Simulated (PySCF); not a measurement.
Static polarisabilities and like-pair C6 coefficients by linear response at PBE0/def2-SVPD (PySCF, frozen core in the response, non-relativistic, gas phase), PBE0-D3(BJ)/def2-SVP geometries, one conformer each; atomic units unless stated. Spin–orbit coupling is left out although an atom past zinc is present.

| species | electrons | α |
| --- | --- | --- |
| `C1(OC[C@@H](CC)O1)=O` | 62 | 67.9 |
| `CCCCCC=O` | 56 | 78.2 |
| `OCC1CCCC1` | 56 | 74.9 |
| `c1ccc2[se]ccc2c1` | 88 | 117.1 |
| `C=COC(=O)CB(Cl)Cl` | 84 | 97.4 |

**Question.** Estimate each like-pair C6, largest first.

**Answer.** 
```csv
species,C6,ω̄ = 4·C6/(3α²) (eV)
`c1ccc2[se]ccc2c1`,4645,12.3
`C=COC(=O)CB(Cl)Cl`,3802,14.5
`CCCCCC=O`,2700,16.0
`OCC1CCCC1`,2561,16.6
`C1(OC[C@@H](CC)O1)=O`,2192,17.2
```

The order is that of α. London's effective excitation energy ω̄ runs from 12.3 to 17.2 eV here.

Timing: 5 timed runs behind this (TDDFT PBE0/def2-SVPD; inputs of 14 to 19 atoms) took 60 s to 2.1 min of wall time each (median 95 s), on one thread (processor not recorded).
